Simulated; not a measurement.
Series CdMeX: PBE-D4/def2-TZVP single points on relaxed structures, gas phase. Core potentials for Cd, I, no spin–orbit coupling. Binding counts from free atoms in the multiplicity of their measured ground term, without zero-point energy. The structures are stationary points that may keep the symmetry of their start. Remarks come from the PBE and PBE0 runs and from stability tests at other levels; not every state was tested. HOMO above LUMO (over both spins in singlets and doublets, within one spin in higher multiplets; at PBE or PBE0), or a gap under 0.15 eV within one spin, warns that the state may not be the lowest or that an electron is smeared out.

```tsv
species	atoms	state	geometry	HOMO (eV)	LUMO (eV)	gap (eV)	vertical IE (eV)	vertical triplet (eV)	binding per atom (eV)	point group (within 0.1 Å)	remarks
CdMeCl (CH3CdCl)	6	singlet	PBE0-D4/def2-TZVP	-6.96	-1.66	5.30	10.14	5.15	3.03	C3v	gap within one spin near zero at PBE or PBE0 (+1 doublet), gap within one spin near zero at PBE or PBE0 (triplet)
CdMeBr (CH3BrCd)	6	singlet	PBE0-D4/def2-TZVP	-6.64	-1.75	4.90	9.81	4.91	2.97	C3v	gap within one spin near zero at PBE or PBE0 (+1 doublet), gap within one spin near zero at PBE or PBE0 (triplet)
CdMe(OH) (CH4CdO)	7	singlet	r2SCAN-D4/def2-TZVP	-5.98	-1.34	4.64	9.67	4.91	3.21	–	gap within one spin near zero at PBE or PBE0 (+1 doublet), gap within one spin near zero at PBE or PBE0 (triplet)
CdMe(CN) (C2H3CdN)	7	singlet	PBE-D4/def2-SVP	-7.29	-1.90	5.40	10.24	5.41	3.86	C3v	–
CdMe(CCH) (C3H4Cd)	8	singlet	PBE0-D4/def2-SVP	-6.48	-1.31	5.18	9.53	4.93	3.83	C3v	gap within one spin near zero at PBE or PBE0 (+1 doublet)
CdMe(NH2) (CH5CdN)	8	singlet	PBE-D4/def2-TZVP	-5.23	-1.03	4.20	8.60	4.27	3.15	–	–
CdMe(SiH3) (CH6CdSi)	9	singlet	r2SCAN-D4/def2-TZVP	-5.79	-1.49	4.30	8.56	4.17	2.93	C3	–
CdMe(vinyl) (C3H6Cd)	10	singlet	PBE-D4/def2-SVP	-5.90	-1.40	4.50	8.72	4.15	3.69	–	–
```

**Question.** Estimate the rows for CdMeF (CH3CdF) (singlet, PBE0-D4/def2-TZVP geometry); CdMeI (CH3CdI) (singlet, PBE0-D4/def2-TZVP geometry); CdMe(SeMe) (C2H6CdSe) (singlet, PBE-D4/def2-SVP geometry); CdMe(OMe) (C2H6CdO) (singlet, PBE0-D4/def2-SVP geometry).

**Answer.** 
| species | atoms | state | geometry | HOMO (eV) | LUMO (eV) | gap (eV) | vertical IE (eV) | vertical triplet (eV) | binding per atom (eV) | point group (within 0.1 Å) | remarks |
| --- | --- | --- | --- | --- | --- | --- | --- | --- | --- | --- | --- |
| CdMeF (CH3CdF) | 6 | singlet | PBE0-D4/def2-TZVP | -7.38 | -1.67 | 5.70 | 10.68 | 5.35 | 3.16 | C3v | gap within one spin near zero at PBE or PBE0 (+1 doublet), gap within one spin near zero at PBE or PBE0 (triplet) |
| CdMeI (CH3CdI) | 6 | singlet | PBE0-D4/def2-TZVP | -6.22 | -1.83 | 4.39 | 9.28 | 4.53 | 2.90 | C3v | gap within one spin near zero at PBE or PBE0 (+1 doublet), gap within one spin near zero at PBE or PBE0 (triplet) |
| CdMe(SeMe) (C2H6CdSe) | 10 | singlet | PBE-D4/def2-SVP | -5.04 | -1.49 | 3.55 | 8.08 | 3.80 | 3.33 | – | gap within one spin near zero at PBE or PBE0 (+1 doublet) |
| CdMe(OMe) (C2H6CdO) | 10 | singlet | PBE0-D4/def2-SVP | -5.28 | -1.36 | 3.93 | 8.80 | 4.46 | 3.49 | – | gap within one spin near zero at PBE or PBE0 (+1 doublet), gap within one spin near zero at PBE or PBE0 (triplet) |

The gap (eV) runs from 3.55 (CdMe(SeMe)) to 5.70 (CdMeF). The vertical IE (eV) runs from 8.08 (CdMe(SeMe)) to 10.68 (CdMeF). The vertical triplet (eV) runs from 3.80 (CdMe(SeMe)) to 5.41 (CdMe(CN)).

Wall times, where recorded: PBE0-D4/def2-TZVP single point (12 runs, 6 to 10 atoms), 1.2 to 9 s each; PBE-D4/def2-TZVP single point (36 runs, 6 to 10 atoms), 0.7 to 73 s each; PBE0-D4/def2-TZVP relaxation (4 runs, 6 atoms), 2.9 to 39 s each; r2SCAN-D4/def2-TZVP relaxation (2 runs, 7 to 9 atoms), 6 to 11 s each; PBE-D4/def2-SVP relaxation (3 runs, 7 to 10 atoms), 3.6 to 23 s each; PBE-D4/def2-TZVP relaxation (8 atoms), 13 s; PBE0-D4/def2-SVP relaxation (2 runs, 8 to 10 atoms), 8 to 29 s each. They ran on 4 threads of various AMD EPYC, Arm Neoverse and Intel Xeon processors. Launch command: `dft run in.yaml --threads 4 --pin off --events-out ev --progress --plain --max-ram 3916MiB`. Each time covers all that its run computed. The hosts were shared, and the program was a development build.
